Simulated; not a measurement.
The structure below was handed to an optimiser as a first guess. Hf(OH)3 (intended: SMILES [OH][Hf]([OH])[OH]), flat 2D drawing taken as the geometry.

```xyz
7

Hf    -0.1113     0.3290     0.0000
O      1.7418     0.4878     0.0000
H      2.2940    -0.3037     0.0000
O     -0.2767    -1.5236     0.0000
H     -1.1511    -1.9294     0.0000
O     -0.5895     2.1264     0.0000
H     -1.9070     0.8136     0.0000
```
Charge 0, spin multiplicity 2.

Level of theory: PBE0/def2-TZVP with def2 ECPs, unrestricted.

After 17 energy evaluations the energy has fallen by 102.1 kcal/mol and it ends with the intended bonding, three OH groups on Hf. The drawing had placed H7 between Hf1 and O6; that Hf1–H7 contact opens (1.86 → 2.87 Å) and is no longer counted as a bond. The end point (C3h): minimum.

Final geometry:
Distances (Å): Hf1–O2 1.924, Hf1–O4 1.924, Hf1–O6 1.924, O2–H3 0.951, O4–H5 0.951, O6–H7 0.951; angles (°): O2–Hf1–O4 120.0, O2–Hf1–O6 120.0, O4–Hf1–O6 120.0, Hf1–O2–H3 172.0, Hf1–O4–H5 172.0, Hf1–O6–H7 172.0.

At the end point <S²> = 0.75. Spin–orbit coupling is left out, which matters for heavy atoms. The multiplicity was held at 2; other spin states were not compared, and one may lie lower. Bonds are judged by distance (1.2 times the sum of covalent radii, 1.32 for bridging hydrogen, 1.5 where pieces are held stiffly; atoms across a flat four-ring of two O, N, S or halogen bridges, and doubly bridged s-block atoms, are not joined).
